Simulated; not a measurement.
```yaml
crystal:
  periodic: [true, true, true]
  atoms:
    - {symbol: C, position_ang: [-1.864044, -1.016908, 0.019372]}
    - {symbol: Si, position_ang: [-0.441198, -1.182866, 1.262959]}
    - {symbol: C, position_ang: [0.730494, 0.188374, 0.622912]}
    - {symbol: C, position_ang: [1.488333, -0.528315, -0.504071]}
    - {symbol: C, position_ang: [0.137729, 1.506604, 0.152152]}
    - {symbol: H, position_ang: [-2.480341, -0.179396, 0.382371]}
    - {symbol: H, position_ang: [-1.564253, -0.762989, -1.001742]}
    - {symbol: H, position_ang: [-2.505837, -1.899302, -0.000441]}
    - {symbol: H, position_ang: [1.448534, 0.386070, 1.427690]}
    - {symbol: H, position_ang: [2.357976, 0.055890, -0.821530]}
    - {symbol: H, position_ang: [0.852030, -0.671877, -1.382340]}
    - {symbol: H, position_ang: [1.864113, -1.514937, -0.203151]}
    - {symbol: H, position_ang: [0.917468, 2.184628, -0.213401]}
    - {symbol: H, position_ang: [-0.570638, 1.358154, -0.667107]}
    - {symbol: H, position_ang: [-0.392067, 2.025969, 0.955628]}
basis:
  gaussian: {orbitals: aug-pcseg-2}
total_charge: 1
magnetization: {spin_polarized: true, initial_magnetization: 1}
hamiltonian: {xc: {name: PBE0}, dispersion: d4}
```

```sh
$ dft run in.yaml --threads 4 --pin off --events-out ev --progress --plain --max-ram 10444MiB
```

How does the program answer? (An estimate is asked.)

The program gave: The input was rejected before any iteration.
```
Error: YAML parse error: error: line 2 column 3: crystal: missing field `lattice` (a structure is typed as `lattice` and `atoms`, a molecule's as `atoms` in Å alone, or read from a run's directory, `checkpoint`)
 --> <input>:2:3
1 | crystal:
2 |   periodic: [true, true, true]
3 |   atoms:
4 |     - {symbol: C, position_ang: [-1.864044, -1.016908, 0.019372]}
```
